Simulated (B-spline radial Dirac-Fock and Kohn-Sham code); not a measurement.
**Dipole and non-dipole photoemission parameters of Rf 6p1/2**

System: atomic rutherfordium, configuration [Rn] 5f14 6d2 7s2 (predicted ground configuration); threshold 54.49 eV (orbital energy of the model). The computed values come from an atomic code on a B-spline grid: Dirac-Hartree-Slater photoionisation with a Latter tail; cross sections with all multipoles, angular parameters from the dipole term and its interference with E2.

| hν (eV) | σ (kb) | β | γ | δ |
| --- | --- | --- | --- | --- |
| 86.2 | 1470 | 1.873 | 0.095 | -0.002 |
| 100 | 921 | 1.849 | 0.174 | -0.003 |
| 106 | 770 | 1.830 | 0.204 | -0.004 |
| 130 | 421 | 1.725 | 0.286 | -0.004 |
| 153 | 260 | 1.604 | 0.329 | -0.002 |
| 160 | 228 | 1.566 | 0.338 | -0.002 |
| 200 | 118 | 1.342 | 0.348 | 0.004 |
| 222 | 86.7 | 1.215 | 0.333 | 0.009 |
| 297 | 37.5 | 0.804 | 0.235 | 0.025 |
| 520 | 8.78 | 0.061 | 0.039 | 0.053 |
| 600 | 6.47 | 0.001 | 0.078 | 0.052 |
| 696 | 4.90 | 0.031 | 0.176 | 0.046 |
| 705 | 4.79 | 0.038 | 0.187 | 0.045 |
| 800 | 3.90 | 0.138 | 0.310 | 0.035 |
| 1253.6 | 2.18 | 0.738 | 0.752 | -0.006 |
| 1420 | 1.90 | 0.906 | 0.820 | -0.014 |
| 1520 | 1.76 | 0.990 | 0.843 | -0.018 |
| 1540 | ? | ? | ? | ? |
| 2830 | 0.864 | 1.514 | 0.645 | -0.031 |
| 3200 | 0.742 | 1.572 | 0.551 | -0.030 |
| 3640 | 0.630 | 1.619 | 0.448 | -0.029 |
| 4100 | 0.539 | 1.654 | 0.353 | -0.027 |
| 5830 | 0.326 | 1.712 | 0.116 | -0.023 |
| 6000 | 0.312 | 1.715 | 0.102 | -0.023 |
| 8047.8 | 0.197 | 1.724 | 0.021 | -0.020 |
| 9251.7 | 0.156 | 1.721 | 0.029 | -0.019 |
| 10900 | 0.118 | 1.711 | 0.080 | -0.018 |
| 11100 | 0.114 | 1.709 | 0.088 | -0.018 |
| 11800 | 0.102 | 1.704 | 0.121 | -0.017 |
| 11900 | 0.101 | 1.703 | 0.126 | -0.017 |

Question: Give the values at 1540 eV.

Answer: σ = 1.74 kb, β = 1.006, γ = 0.846, δ = -0.019.
